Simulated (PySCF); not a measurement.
C$_{4}$H$_{10}$O, charge +1, doublet, at a GFN2-xTB geometry (a state made from the parent by changing its charge; the spin is typed, not shown lowest). Base run: SVWN5/STO-3G (PySCF).

Geometry (Å):
```xyz
15

C      2.4038     0.2313     0.0210
C      0.9993     0.7866     0.1400
O      0.0515    -0.1693    -0.1727
C     -1.1777    -0.2004     0.4580
C     -2.2672    -0.6802    -0.4790
H      2.5744    -0.5000     0.8133
H      2.5480    -0.2866    -0.9264
H      3.1332     1.0310     0.1040
H      0.8012     1.2714     1.1097
H      0.9141     1.5950    -0.6197
H     -1.4174     0.7532     0.9558
H     -1.1094    -0.9533     1.2744
H     -3.1855    -0.8590     0.0715
H     -1.9753    -1.5951    -0.9933
H     -2.4449     0.0746    -1.2473
```
Charge +1, spin multiplicity 2.
Orbitals are unrestricted.
All else is at PySCF's defaults.

Variants of this job, named by their change:

```tsv
change	E (Eh)	HOMO (eV)	<S^2>	core-seconds (rough)
base	-228.40554	-12.03	0.751	6
functional = pbe0	-230.22130	-14.23	0.753	10
functional = b3lyp; dispersion = d4	-230.47264	-13.96	0.752	10
functional = blyp; dispersion = d4	-230.32916	-12.34	0.752	10
functional = wb97x	-230.44022	-16.76	0.753	20
functional = pbe	-230.16072	-12.39	0.751	10
functional = pw6b95	-230.75498	-14.39	0.753	20
functional = b3lyp; dispersion = d3zero	-230.46873	-13.96	0.752	9
functional = tpss	-230.54398	-12.79	0.752	20
functional = o3lyp	-230.43926	-13.38	0.752	10
functional = blyp	-230.31288	-12.34	0.752	9
functional = mn15	-229.16026	-14.74	0.752	20
functional = pbe0; dispersion = d4	-230.22737	-14.23	0.753	10
```

Absolute energies of different levels of theory aren't comparable as measures of quality.

Open shells are given as the SCF converged; they aren't shown to be the lowest states, and a large step between rows can be another state.
